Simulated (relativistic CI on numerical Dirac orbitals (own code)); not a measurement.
**Electric-dipole lines of Fr⁺**

Computed by Dirac-Coulomb-Breit CI, orbitals from a KLI potential per configuration, model QED (radiative potential, 1s self-energy scaled to tabulated hydrogen-like ionisation energies), valence Slater integrals scaled by 0.85, P86 correlation estimate, and configurations built on the next ion tied to the tabulated ionisation energy (semi-empirical) (own radial code, finite nucleus).

Configurations in the expansion (outside the closed core [Xe] 4f14 5d10): 6s2.6p6, 6s2.6p5.6d, 6s2.6p5.7s, 6s2.6p5.7p, 6s2.6p5.7d, 6s2.6p5.8s, 6s2.6p5.6f, 6s2.6p5.7f, 6s2.6p4.6d2, 6s2.6p5.5f, 6s2.6p5.8p, 6s2.6p5.8d, 6s2.6p5.5g, 6s.6p6.6d, 6s2.6p5.8f. Levels of other configurations are missing.

```csv
λ vac (nm),Lower,Upper,A (s⁻¹),log gf,S velocity/length
58.486,6s2.6p6 1S_0 [1],6s2.6p5.6d 1P°_1 [84],2.50e+10,0.59,0.64
68.847,6s2.6p6 1S_0 [1],6s2.6p5.7s 3P°_1 [21],1.68e+09,-0.45,0.53
78.433,6s2.6p6 1S_0 [1],6s2.6p5.6d 3D°_1 [15],7.37e+09,0.31,0.77
286.58,6s2.6p5.7p 3D_3 [13],6s2.6p5.8d 3F°_4 [51],8.36e+07,-0.03,0.59
392.38,6s2.6p5.7p 3S_1 [11],6s2.6p5.7d 3P°_1 [23],1.43e+08,-0.01,0.87
395.41,6s2.6p5.7s 3P°_2 [2],6s2.6p5.7p 3P_2 [16],9.04e+07,0.03,0.96
396.37,6s2.6p5.7p 3D_2 [12],6s2.6p5.7d 3F°_3 [24],1.70e+08,0.45,0.88
420.42,6s2.6p5.7s 3P°_2 [2],6s2.6p5.7p 3D_3 [13],1.96e+08,0.56,0.84
431.17,6s2.6p5.7s 1P°_1 [3],6s2.6p5.7p 3P_2 [16],5.42e+07,-0.12,1.03
448.72,6s2.6p5.7s 3P°_1 [21],6s2.6p5.7p 3D_2 [77],9.53e+07,0.16,0.97
450.33,6s2.6p5.7s 1P°_1 [3],6s2.6p5.7p 1P_1 [14],1.74e+08,0.20,0.83
455.65,6s2.6p5.7p 1P_1 [14],6s2.6p5.7d 1D°_2 [27],1.10e+08,0.23,0.88
457.04,6s2.6p5.7p 3D_3 [13],6s2.6p5.7d 3F°_4 [26],1.88e+08,0.72,0.90
461.70,6s2.6p5.7p 3P_2 [16],6s2.6p5.7d 3D°_3 [29],1.42e+08,0.50,0.90
472.75,6s2.6p5.7p 3S_1 [11],6s2.6p5.8s 3P°_2 [18],4.99e+07,-0.08,0.97
489.78,6s2.6p5.7s 3P°_2 [2],6s2.6p5.7p 3D_2 [12],4.63e+07,-0.08,0.86
491.24,6s2.6p5.7p 3P_2 [16],6s2.6p5.7d 3P°_2 [25],8.96e+07,0.21,0.91
511.60,6s2.6p5.7d 3F°_3 [24],6s2.6p5.7f 3G_4 [79],5.13e+07,0.26,0.56
513.00,6s2.6p5.7s 3P°_2 [2],6s2.6p5.7p 3S_1 [11],1.31e+08,0.19,0.79
523.48,6s2.6p5.7d 3F°_4 [26],6s2.6p5.7f 3G_5 [75],4.63e+07,0.32,0.56
533.27,6s2.6p5.7d 3D°_3 [29],6s2.6p5.7f 3F_4 [80],4.23e+07,0.21,0.62
545.88,6s2.6p5.7s 1P°_1 [3],6s2.6p5.7p 3D_2 [12],5.77e+07,0.11,0.82
593.11,6s2.6p5.7p 3D_3 [13],6s2.6p5.8s 3P°_2 [18],8.17e+07,0.33,0.93
730.81,6s2.6p5.7d 3P°_2 [25],6s2.6p5.6f 3D_3 [59],3.29e+07,0.27,0.74
733.09,6s2.6p5.7d 3F°_3 [24],6s2.6p5.6f 3G_4 [58],5.19e+07,0.58,0.67
739.06,6s2.6p5.7d 1D°_2 [27],6s2.6p5.6f 3F_3 [60],3.45e+07,0.30,0.64
757.08,6s2.6p5.7d 3F°_4 [26],6s2.6p5.6f 3G_5 [54],6.25e+07,0.77,0.73
778.95,6s2.6p5.7d 3D°_3 [29],6s2.6p5.6f 3F_4 [61],4.57e+07,0.57,0.64
861.32,6s2.6p5.7d 1P°_1 [36],6s2.6p5.6f 1D_2 [62],3.56e+07,0.30,0.50
942.92,6s2.6p5.8p 3D_2 [34],6s2.6p5.8d 3F°_3 [52],2.76e+07,0.41,0.97
```

Terms are leading LS components. Brackets give the number of a level in order of energy, since labels repeat. The list gives strong lines, with weight on those to low levels, without configurations that were not tied to measured data, among the lowest 91 of 240 levels, so that lines to higher ones, which can be the strongest, are missing, and without lines across small gaps between configurations, and without 30 lines that miss the measured interval by over 3.5 %, start from a term whose rates miss tabulated ones by over 60 %, have gauges far apart or, lacking measured levels, span too small a gap for the errors found; lines with a level outside our table were not tested and can miss by more. Levels whose partners in the same complex of configurations lie outside the list can be far off, and so can their lines. Rates are taken at the computed energies, electric ones in the length gauge. A velocity-to-length ratio far from 1 marks an uncertain rate.

Configurations that consist of the next ion and one excited electron were tied to the tabulated ionisation energy; Rydberg ones are usually within 1,000 to 3,000 cm⁻¹ and the lowest ones within about 6,000 (9,000 in d shells), while levels on excited terms of the next ion carry the error of that term, and the other configurations can be misplaced by 10,000 cm⁻¹ or more. Rates follow the energies as ν³ (E1, M1) or ν⁵ (E2), so rates, branching and lifetimes can be off by large factors. The fine structure of a lone outer electron comes out too small, for d and f at times inverted, and misplaced configurations move strength between like terms.

LS names give the leading component of a level, which can be under half, so a name can repeat, a term be missing and a line seem to break the LS rules.

Cost: the run behind this took 7.7 s of wall time on one thread (processor not recorded).
